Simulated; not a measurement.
Reaction (redistribution): `C[Si](N)(S)Cl` + `O[CH2][Zn][F]` → `C[Si](N)(O)Cl` + `[F][Zn][CH2]S`

Calculated with an electronic-structure code (gas phase, PBE0-D4/def2-TZVP geometries, no zero-point term in ΔE). CCSD(T)/CBS adds triple-zeta CCSD(T) − MP2 to the extrapolated MP2 energy (def2 sets, frozen cores). Scalar relativity is left out up to krypton. Each species was taken in one conformer, which may not be the lowest.

`C[Si](N)(S)Cl`:

Z-matrix (Å, degrees):
```
C
Si 1 1.852
H 1 1.092 2 110.5
H 1 1.093 2 110.6 3 -120.3
H 1 1.091 2 110.2 3 120.2
N 2 1.702 1 109.1 3 60.9
S 2 2.130 1 115.2 3 -61.2
Cl 2 2.073 1 107.3 3 -174.4
H 6 1.008 2 119.7 1 -173.7
H 6 1.008 2 120.0 1 41.5
H 7 1.345 2 93.2 1 69.2
```

`O[CH2][Zn][F]`:

```xyz
7

O    -1.121    0.236   -1.016
C    -0.108    0.617   -0.098
Zn    1.011   -0.865    0.507
F     1.996   -2.222    1.030
H    -1.802   -0.248   -0.545
H    -0.518    1.169    0.756
H     0.541    1.314   -0.633
```

`C[Si](N)(O)Cl`:

Z-matrix (Å, degrees):
```
C
Si 1 1.848
H 1 1.092 2 110.1
H 1 1.093 2 111.0 3 -120.3
H 1 1.092 2 110.6 3 120.2
N 2 1.694 1 110.1 3 62.1
O 2 1.637 1 114.7 3 -57.5
Cl 2 2.088 1 106.5 3 -173.7
H 6 1.006 2 121.0 1 41.8
H 6 1.007 2 120.4 1 -169.4
H 7 0.958 2 116.3 1 -97.4
```

`[F][Zn][CH2]S`:

```xyz
7

F     1.131   -2.345   -1.702
Zn    0.739   -0.910   -0.778
C     0.247    0.634    0.257
S    -1.219    0.321    1.282
H     0.116    1.534   -0.344
H     1.048    0.836    0.971
H    -2.061   -0.069    0.314
```

```
          level  ΔE (kJ/mol)
 MP2/def2-TZVPP       -111.9
CCSD/def2-TZVPP       -110.8
 MP2/def2-QZVPP       -112.8
 CCSD/CBS(def2)       -111.4
```

Q: What does CCSD(T)/CBS give? (Estimate.)

A: The calculation gave: -109.3 kJ/mol. The listed levels differ from it by -2.6, -1.5, -3.5, -2.1 kJ/mol.

Largest T1 diagnostic among the species: 0.016.

In def2-TZVPP, CCSD(T) changes the Hartree–Fock value by +10.0 kJ/mol (the triples alone add +2.1 kJ/mol) and MP2 changes it by +6.7 kJ/mol. From PBE to PBE0 (25 % exact exchange), in def2-TZVPP and without D4, ΔE moves by −8.5 kJ/mol.

CCSD(T)/CBS has its own doubt, a few kJ/mol, so smaller differences from it don't rank the levels.

Wall times of runs on species here (7 to 11 atoms): PBE0-D4/def2-TZVPP single point (4 runs), 1.5 to 4.1 s each; MP2/def2-QZVPP single point (2 runs), 24 to 25 s each; PBE0-D4/def2-TZVP relaxation (4 runs), 11 to 43 s each; PBE0-D4/def2-TZVP vibrational analysis (3 runs), 55 s to 2.9 min each; CCSD(T)/def2-TZVPP single point (2 runs), 3.1 to 3.3 min each. They ran on 4 threads of Arm Neoverse V1 or Arm Neoverse V2 (where recorded). Some hosts were shared, and the program was a development build.
